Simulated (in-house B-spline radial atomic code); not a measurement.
Radial electron density of Sg2+, [Xe] (4f5/2)6 (4f7/2)7 5d10 5f14 6s2 6p6 6d3 7s2. Level of theory: Dirac-Hartree-Fock, average of the jj configuration, Fermi nucleus of rms radius 5.96664 fm; calculated with a radial B-spline atomic code at the basis-set limit.

Columns: r (bohr), 4πr²n(r) (electrons per bohr), bar.

```
0.000189     6.22 #
0.000237     8.62 ##
0.000299    11.87 ##
0.000376    16.07 ###
0.000473    21.53 ####
0.000595    28.54 ######
0.000749    37.46 ########
0.000942    48.54 ##########
 0.00119    62.41 #############
 0.00149    78.29 ################
 0.00188    97.19 ####################
 0.00236    117.5 ########################
 0.00297    138.5 #############################
 0.00374    158.1 #################################
 0.00471    173.3 ####################################
 0.00592    181.3 #####################################
 0.00745    180.4 #####################################
 0.00938    171.6 ###################################
  0.0118    160.1 #################################
  0.0148    154.7 ################################
  0.0187    163.7 ##################################
  0.0235    186.1 ######################################
  0.0296    208.1 ###########################################
  0.0372    210.1 ###########################################
  0.0468      190 #######################################
  0.0589    174.4 ####################################
  0.0741    189.8 #######################################
  0.0933    212.9 ############################################
   0.117    194.9 ########################################
   0.148    150.3 ###############################
   0.186    146.3 ##############################
   0.234    161.3 #################################
   0.294    127.7 ##########################
    0.37    75.75 ################
   0.466    62.94 #############
   0.586    63.34 #############
   0.738    48.65 ##########
   0.928    31.18 ######
    1.17     18.8 ####
    1.47    10.45 ##
    1.85    5.418 #
    2.33    2.867 #
    2.93    1.396 
    3.68   0.4956 
    4.64   0.1027 
    5.83  0.01111 
    7.34 0.0004998 
    9.23 7.805e-06
```

On this grid the curve has 5 maxima, near 0.00592, 0.0372, 0.0933, 0.234, 0.586 bohr.

The 4f7/2 radial function P(r) = rR(r), positive near the nucleus, with its small component Q(r) (sign convention: Q ≈ (P' + κP/r)/2c):

```csv
r (bohr),P,Q
0.0148,0.003093,-0.0002841
0.0235,0.0154,-0.001377
0.0372,0.06779,-0.005841
0.0589,0.253,-0.02072
0.0933,0.7417,-0.05681
0.148,1.547,-0.1084
0.234,2.009,-0.1264
0.37,1.391,-0.0772
0.586,0.4149,-0.01985
0.928,0.04978,-0.001802
1.47,0.006326,-0.0001193
```

The calculation behind this needed 2.4 s on one thread (processor not recorded).
